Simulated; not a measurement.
Rg I, configuration [Rn] 5f14 6d10 7s1 (a chosen configuration; the ground configuration is not known). Method: scalar-relativistic Kohn-Sham, r2SCAN, spin-polarised, spherical densities, finite nucleus; open shells are filled with parallel spins first (spin-orbit coupling, left out, can overturn this in heavy ions); meta-GGA in the generalised Kohn-Sham scheme; Fermi nuclear charge, rms radius 6.05 fm (estimated from 0.836 A^(1/3) + 0.57 fm); hard spherical wall at 5 bohr; computed with a radial shooting solver on a logarithmic mesh with Libxc functionals.

Unscreened Slater integrals over Kohn-Sham orbitals (hartree). They are taken over the spin-up orbitals. Empty in this configuration: 7p.

| integral | value |
|---|---|
| F0(6d,6d) | 0.49714 |
| F2(6d,6d) | 0.25995 |
| F4(6d,6d) | 0.17212 |
| F0(6d,7s) | 0.41697 |
| G2(6d,7s) | 0.15514 |
| F0(6d,6p) | 0.58159 |
| F2(6d,6p) | 0.27615 |
| G1(6d,6p) | 0.30519 |
| G3(6d,6p) | 0.19093 |
| F0(6d,5f) | 0.63092 |
| F2(6d,5f) | 0.17765 |
| F4(6d,5f) | 0.086452 |
| G1(6d,5f) | 0.058720 |
| G3(6d,5f) | 0.052586 |
| G5(6d,5f) | 0.042376 |
| F0(6d,7p) | 0.35752 |
| F2(6d,7p) | 0.14643 |
| G1(6d,7p) | 0.086059 |
| G3(6d,7p) | 0.067422 |
| F0(7s,7s) | 0.37648 |
| F0(7s,6p) | 0.45374 |
| G1(7s,6p) | 0.051879 |
| F0(7s,5f) | 0.47633 |
| G3(7s,5f) | 0.019481 |
| F0(7s,7p) | 0.33597 |
| G1(7s,7p) | 0.19649 |
| F0(6p,6p) | 0.74587 |
| F2(6p,6p) | 0.40747 |
| F0(6p,5f) | 0.87743 |
| F2(6p,5f) | 0.35281 |
| G2(6p,5f) | 0.16936 |
| G4(6p,5f) | 0.13497 |
| F0(6p,7p) | 0.37847 |
| F2(6p,7p) | 0.10004 |
| G0(6p,7p) | 0.017557 |
| G2(6p,7p) | 0.024331 |
| F0(5f,5f) | 1.2364 |
| F2(5f,5f) | 0.63022 |
| F4(5f,5f) | 0.42038 |
| F6(5f,5f) | 0.31253 |
| F0(5f,7p) | 0.39367 |
| F2(5f,7p) | 0.059988 |
| G2(5f,7p) | 0.014463 |
| G4(5f,7p) | 0.013074 |
| F0(7p,7p) | 0.31209 |
| F2(7p,7p) | 0.18351 |

The calculation behind this took 0.3 s of wall time on one thread (processor not recorded).
